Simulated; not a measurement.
Calculated with an electronic-structure code (gas phase, PBE0-D4/def2-TZVP geometries, no zero-point term in ΔE). CCSD(T)/CBS adds triple-zeta CCSD(T) − MP2 to the extrapolated MP2 energy (def2 sets, frozen cores). Functionals use def2-TZVPP. B3LYP here is the variant with VWN-RPA as its local correlation; programs differ in this. Elements past krypton have def2 core potentials. For Ge, In outer-core shells are correlated without core-valence functions, which leaves a few kJ/mol of doubt a bond. Scalar relativity is left out up to krypton.

`O=C=[N][InH2]` + `C[N]([SiH3])[GeH3]` → `C[N]([GeH3])[InH2]` + `O=C=N[SiH3]`  (redistribution)

```
             species  B3LYP-D4 energy (Eh)
     `O=C=[N][InH2]`            -359.57276
`C[N]([SiH3])[GeH3]`           -2464.91539
`C[N]([GeH3])[InH2]`           -2364.95580
       `O=C=N[SiH3]`            -459.52613
```

Problem. Work out ΔE.

Solution. ΔE = (-2364.95580) + (-459.52613) − (-359.57276) − (-2464.91539) = 0.00622 Eh = +3.9 kcal/mol. CCSD(T)/CBS gives +3.4 kcal/mol.

Largest T1 diagnostic among the species: 0.017.

From BLYP to BHLYP (50 % exact exchange), in def2-TZVPP and without D4, ΔE moves by +2.7 kcal/mol. Leaving LDA and LC-ωPBE aside and taking each functional with its dispersion term where it has one, the values, not all of them listed here, spread over 2.1 kcal/mol, from BLYP-D4 to BHLYP-D4. LDA lies −1.4 kcal/mol from PBE without D4.

Wall times of runs on species here: PBE0-D4/def2-TZVP vibrational analysis (4 runs), 26 s to 9.5 min each. They ran on 2 to 4 threads of various AMD EPYC and Intel Xeon processors (where recorded), plus one NVIDIA H100 GPU for one of the runs. Some shared hosts and GPUs; development build.
